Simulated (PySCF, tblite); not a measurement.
Isomers of C3H8N2Si, one GFN2-xTB conformer each. Single-point energies are computed at PBE0/pcSseg-1 (PySCF, gas phase, no added dispersion term), electronic only.

```tsv
SMILES	GFN2-xTB relative energy (kcal/mol)
C#CCN[SiH2]N	10.2
N[SiH](N)C1=CC1	31.4
C[C@@H](C#N)[SiH2]N	0.0
C=C1CN[Si@H]1N	3.0
```

Conformers: `[CH:1]#[C:2][CH2:3][NH:4][SiH2:5][NH2:6]` with C2–C3–N4–Si5 82°, C3–N4–Si5–N6 180°, N4–Si5–N6–H -48° and 178°; `[NH2:1][SiH:2]([NH2:3])[C:4]1=[CH:5][CH2:6]1` with H–N1–Si2–N3 -179° and 45°, N1–Si2–N3–H 51° and -173°, N1–Si2–C4–C5 -117°; `[CH3:1][C@@H:2]([C:3]#[N:4])[SiH2:5][NH2:6]` with C1–C2–Si5–N6 62°, C2–Si5–N6–H 172° and -50°; `[CH2:1]=[C:2]1[CH2:3][NH:4][Si@H:5]1[NH2:6]` with N4–Si5–N6–H 43° and -101°.

**Question.** What does PBE0/pcSseg-1 give for the same structures?

**Answer.** 
| SMILES | PBE0/pcSseg-1 E (Eh) | PBE0/pcSseg-1 (kcal/mol) | GFN2-xTB (kcal/mol) | point group |
| --- | --- | --- | --- | --- |
| C[C@@H](C#N)[SiH2]N | -517.70817 | 0.0 | 0.0 | C1 |
| C=C1CN[Si@H]1N | -517.70416 | 2.5 | 3.0 | C1 |
| N[SiH](N)C1=CC1 | -517.67376 | 21.6 | 31.4 | C1 |
| C#CCN[SiH2]N | -517.65986 | 30.3 | 10.2 | C1 |

Both levels put the same isomer lowest; measured from each level's own lowest isomer, the values differ by up to 20.1 kcal/mol (C#CCN[SiH2]N: 10.2 against 30.3). As drawn, the lowest has a C≡N group and an Si–C bond, which the highest lacks; the highest has a C≡C bond, which the lowest lacks.

**Question.** Which frontier levels, dipoles and rotational constants go with these structures?

**Answer.** 
```tsv
SMILES	HOMO (eV, PBE0/pcSseg-1)	LUMO (eV)	dipole (D)	A, B, C (MHz)
C[C@@H](C#N)[SiH2]N	-7.80	0.27	5.16	5172, 1799, 1428
C=C1CN[Si@H]1N	-6.51	0.00	1.36	4382, 2588, 1827
N[SiH](N)C1=CC1	-6.98	-0.40	0.10	4992, 1800, 1611
C#CCN[SiH2]N	-6.99	0.80	1.03	7263, 1349, 1269
```

**Question.** What happens when harmonic zero-point energies from GFN2-xTB frequencies are added?

**Answer.** 
```
             SMILES  ZPE (kcal/mol)  electronic (kcal/mol)  with ZPE (kcal/mol)
C[C@@H](C#N)[SiH2]N            66.0                    0.0                  0.0
     C=C1CN[Si@H]1N            67.6                    2.5                  4.2
    N[SiH](N)C1=CC1            66.5                   21.6                 22.1
       C#CCN[SiH2]N            65.3                   30.3                 29.7
```

The zero-point energies span 2.3 kcal/mol. The order is unchanged.

**Question.** As an exercise, what shares would exp(−E/RT) give at 1000 K from these electronic energies alone (no entropy, no degeneracies)?

**Answer.** RT = 1.987 kcal/mol: C[C@@H](C#N)[SiH2]N 78.0 %, C=C1CN[Si@H]1N 22.0 %, N[SiH](N)C1=CC1 under 0.1 %, C#CCN[SiH2]N under 0.1 %.

Wall time of the runs with 14 atoms in the input: PBE0/pcSseg-1 NMR shielding in PySCF (4 runs), 29 to 38 s each. They ran on one thread of Arm Neoverse N1. Each time covers all that its run computed. The hosts were shared with other jobs, which can slow a run.
